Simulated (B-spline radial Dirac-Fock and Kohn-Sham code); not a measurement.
**The L3-M23M23 Auger spectrum of U⁵⁺**

System: the U⁵⁺ ion, [Rn] 5f1.

The run's input, task.json:

```json
{"items": [{
  "Z": 92,
  "q": 5,
  "cfg": [[1, 0, 2], [2, 0, 2], [2, 1, 6], [3, 0, 2], [3, 1, 6], [3, 2, 10], [4, 0, 2], [4, 1, 6], [4, 2, 10], [4, 3, 14], [5, 0, 2], [5, 1, 6], [5, 2, 10], [5, 3, 1], [6, 0, 2], [6, 1, 6]],
  "A": 238,
  "rrms": 5.8571,
  "do": ["binding", "quiet", "double"]
}]}
```

Run with: `python xray_run.py task.json out`

Model: Dirac-Fock energy differences between relaxed states, corrected for Breit and QED terms. Program: an atomic code on a B-spline grid. The two-hole levels come from diagonalising the Coulomb interaction among the jj configurations; intensities are independent-particle Coulomb rates. Kinetic energies are from the vacuum level. Correlation and solid-state effects are left out. Open outer shells are spectators and are not coupled to the holes.

```
kinetic energy (eV)  J  leading jj holes (weight)  leading LS term (weight)
             6610.6  0                M2M2 (1.00)                ³P0 (0.65)
             7501.9  2                M2M3 (1.00)                ¹D2 (0.68)
             7514.3  1                M2M3 (1.00)                ³P1 (1.00)
             8368.4  0                M3M3 (1.00)                ¹S0 (0.65)
             8393.0  2                M3M3 (1.00)                ³P2 (0.68)
```

The intensity is shared as follows: 8393.0 eV 40.2 %, 7501.9 eV 32.9 %, 7514.3 eV 14.4 %, 8368.4 eV 12.5 %, 6610.6 eV 0.0 %.

The strongest line, by its leading LS label ³P2, lies at 8393.0 eV. The mean weight of the leading component is 1.00 in jj and 0.73 in LS coupling, so jj labels describe these levels better.

Values without a named source are computed, but for edge energies of neutral atoms, which are taken from tables.
